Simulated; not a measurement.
# Nudged elastic band run: Si16Au

The input (input.yaml):

```yaml
crystal:
  lattice:
    - [0.0, 5.43, 5.43]
    - [5.43, 0.0, 5.43]
    - [5.43, 5.43, 0.0]
  atoms:
    - { symbol: Si, position: [0.01215043, -0.02931896, 0.01155203] }
    - { symbol: Si, position: [0.12673139, 0.11217529, 0.12608032] }
    - { symbol: Si, position: [0.01308015, -0.00169381, 0.49739529] }
    - { symbol: Si, position: [0.1546609, 0.11285756, 0.61188877] }
    - { symbol: Si, position: [-0.01428032, 0.48601881, -0.01497326] }
    - { symbol: Si, position: [0.10922174, 0.60953702, 0.10847155] }
    - { symbol: Si, position: [0.01224617, 0.51249365, 0.46961146] }
    - { symbol: Si, position: [0.12672009, 0.62700784, 0.61120618] }
    - { symbol: Si, position: [0.49804196, -0.00166556, 0.01238836] }
    - { symbol: Si, position: [0.61255462, 0.11286666, 0.15396318] }
    - { symbol: Si, position: [0.51571229, 0.01604583, 0.51502337] }
    - { symbol: Si, position: [0.63920083, 0.13952904, 0.63852338] }
    - { symbol: Si, position: [0.47035665, 0.5124465, 0.01159774] }
    - { symbol: Si, position: [0.61188358, 0.62702701, 0.12608926] }
    - { symbol: Si, position: [0.49801768, 0.51341581, 0.49739938] }
    - { symbol: Si, position: [0.61256545, 0.6549839, 0.61191181] }
    - { symbol: Au, position: [0.81212499, 0.3124461, 0.81140818] }
magnetization:
  spin_polarized: true
basis:
  ecutwfc: 500.0
kpoints:
  mp_grid: { grid: [2, 2, 2] }
hamiltonian:
  xc: r2scan
  pseudopotentials: { kind: paw, paw: { folder: soft_1 } }
scf:
  occupations: { method: gaussian, width: 0.02 }
  lower_state_search: "off"
neb:
  images: 5
  f_tol: 0.05
  initial_path: linear
  max_iterations: 12
  spring: 1.0
  final_atoms:
    - { symbol: Si, position: [-0.0136531, 0.04246206, -0.01389107] }
    - { symbol: Si, position: [0.12738328, 0.13429016, 0.12714674] }
    - { symbol: Si, position: [0.01361409, -0.00959341, 0.49845831] }
    - { symbol: Si, position: [0.12741638, 0.13415931, 0.61221488] }
    - { symbol: Si, position: [0.01286603, 0.50492696, 0.01264513] }
    - { symbol: Si, position: [0.10983048, 0.67200088, 0.1096103] }
    - { symbol: Si, position: [0.01283621, 0.50480441, 0.47060342] }
    - { symbol: Si, position: [0.15522336, 0.61978397, 0.61291119] }
    - { symbol: Si, position: [0.49869654, -0.00955381, 0.01335065] }
    - { symbol: Si, position: [0.61245337, 0.13418933, 0.12716407] }
    - { symbol: Si, position: [0.49873578, -0.00964541, 0.49848206] }
    - { symbol: Si, position: [0.63974042, 0.08223927, 0.63947621] }
    - { symbol: Si, position: [0.47083343, 0.50483601, 0.01259602] }
    - { symbol: Si, position: [0.61313924, 0.61981845, 0.15494762] }
    - { symbol: Si, position: [0.51624885, 0.45269891, 0.51596975] }
    - { symbol: Si, position: [0.61323911, 0.61971284, 0.6130216] }
    - { symbol: Au, position: [0.8132146, 0.56195363, 0.8129437] }
  order_check: false
```

Launched with:

```bash
$ dft run input.yaml --threads 4 --pin off --max-ram 10240MiB --backend cpu --events-out ev --progress --plain --runs-dir out
```

Output, in part (warnings, iteration lines):

```
NEB end point (image 0): max|allowed force component| = 2.258e-2 eV/Å (the criterion of neb.relax_end_points is 1.000e-2)
NEB end point (image 6): max|allowed force component| = 1.924e-2 eV/Å (the criterion of neb.relax_end_points is 1.000e-2)
NEB iter   1: max|band force component| = 5.333e0 eV/Å  barrier→ = 1.3080 eV  barrier← = 1.3081 eV  Δτ_max = 0.1750 Å  (68 SCF iters)
NEB iter   2: max|band force component| = 1.577e0 eV/Å  barrier→ = 0.5278 eV  barrier← = 0.5279 eV  Δτ_max = 0.0899 Å  (47 SCF iters)
NEB iter   3: max|band force component| = 4.562e-1 eV/Å  barrier→ = 0.4340 eV  barrier← = 0.4341 eV  CI = image 3  Δτ_max = 0.0528 Å  (46 SCF iters)
NEB iter   4: max|band force component| = 1.201e-1 eV/Å  barrier→ = 0.4018 eV  barrier← = 0.4019 eV  CI = image 3  Δτ_max = 0.0425 Å  (40 SCF iters)
NEB iter   5: max|band force component| = 7.672e-2 eV/Å  barrier→ = 0.3956 eV  barrier← = 0.3957 eV  CI = image 3  Δτ_max = 0.0127 Å  (39 SCF iters)
NEB iter   6: max|band force component| = 5.861e-2 eV/Å  barrier→ = 0.3943 eV  barrier← = 0.3944 eV  CI = image 3  Δτ_max = 0.1962 Å  (35 SCF iters)
NEB iter   7: max|band force component| = 7.000e-1 eV/Å  barrier→ = 0.4750 eV  barrier← = 0.4751 eV  CI = image 4  Δτ_max = 0.1007 Å  (42 SCF iters)
NEB iter   8: max|band force component| = 6.659e-1 eV/Å  barrier→ = 0.3936 eV  barrier← = 0.3937 eV  CI = image 3  Δτ_max = 0.0504 Å  (46 SCF iters)
NEB iter   9: max|band force component| = 2.508e-1 eV/Å  barrier→ = 0.3941 eV  barrier← = 0.3943 eV  CI = image 3  Δτ_max = 0.0385 Å  (41 SCF iters)
NEB iter  10: max|band force component| = 5.310e-2 eV/Å  barrier→ = 0.3941 eV  barrier← = 0.3943 eV  CI = image 3  Δτ_max = 0.0109 Å  (34 SCF iters)
NEB iter  11: max|band force component| = 1.224e-2 eV/Å  barrier→ = 0.3941 eV  barrier← = 0.3943 eV  CI = image 3  Δτ_max = 0.0000 Å  (25 SCF iters)
```

It converged. The order of the stationary point at the top wasn't checked. Limits of this set-up: coarse k mesh, a small cell, in which the defect meets its images.

Final band (atoms are numbered from 1 in the order of the input):

| image | path coordinate (Å) | energy (eV) | Si1–Au17 (Å) | Si4–Au17 (Å) | Si10–Au17 (Å) |
| --- | --- | --- | --- | --- | --- |
| 0 | 0.00 | 0.00 | 2.43 | 2.43 | 2.43 |
| 1 | 0.41 | 0.08 | 2.41 | 2.46 | 2.46 |
| 2 | 0.82 | 0.28 | 2.42 | 2.57 | 2.57 |
| 3 | 1.23 | 0.39 | 2.50 | 2.76 | 2.76 |
| 4 | 1.64 | 0.28 | 2.64 | 3.00 | 3.00 |
| 5 | 2.04 | 0.08 | 2.95 | 3.27 | 3.27 |
| 6 | 2.45 | 0.00 | 3.26 | 3.52 | 3.52 |

The run took 21 min on 4 threads of Arm Neoverse V1, on a shared host, peak memory 5.8 GiB.
